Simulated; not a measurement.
C₃H₃, doublet, at a GFN2-xTB geometry.

Input for the program:
Input:
```yaml
crystal:
  periodic: [false, false, false]
  atoms:
    - {symbol: C, position_ang: [-0.83809205, -0.53136753, 0.74537963]}
    - {symbol: C, position_ang: [0.07485540, 0.04745986, -0.06657466]}
    - {symbol: C, position_ang: [0.89824084, 0.56950310, -0.79887457]}
    - {symbol: H, position_ang: [-0.83974223, -0.32796193, 1.80085104]}
    - {symbol: H, position_ang: [-1.57644059, -1.20394750, 0.34804593]}
    - {symbol: H, position_ang: [1.60615765, 1.01833687, -1.42847936]}
basis:
  gaussian:
    orbitals: cc-pVDZ
hamiltonian:
  xc: pbe0
magnetization: {spin_polarized: true, initial_magnetization: 1}
```

Q: Estimate the total energy that the program with PBE0/cc-pVDZ returns for this input.

A: -115.8587 Eh

Q: What is the computed number of basis functions (PBE0/cc-pVDZ)?

A: 57

Q: Predict the <S^2> from PBE0/cc-pVDZ.

A: 0.778
